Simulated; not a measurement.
Values are calculated unless marked as measured or tabulated.
Q: Coulomb parameter of the 4f shell of neutral praseodymium in the model configuration [Xe] 4f1 5d2 6s2, as a second difference U = [E(n + 0.25) + E(n - 0.25) - 2 E(n)] / (0.25)^2 with all orbitals relaxed. "Bare": the charge of the atom changes with n. "Screened": the 5d shell takes up the change at fixed total charge, which measures U(4f,4f) + U(5d,5d) - 2 U(4f,5d). Code: a radial shooting solver on a logarithmic mesh with Libxc functionals. Model: Dirac Kohn-Sham, PBE, spin-unpolarised, spherical densities, finite nucleus; open shells are shared between the two j in proportion to 2j + 1; Fermi nuclear charge, rms radius 4.8919 fm. Estimate both.

A: U(bare) = 14.131 eV, U(screened by 5d) = 5.488 eV, against the Slater integral F0(4f,4f) = 26.171 eV with frozen orbitals. The step up makes a negative ion, whose loosely bound charge lowers the bare value.

Run times: 5 timed runs behind this took 0.21 to 0.22 s of wall time each (median 0.21 s), on one thread (processor not recorded).
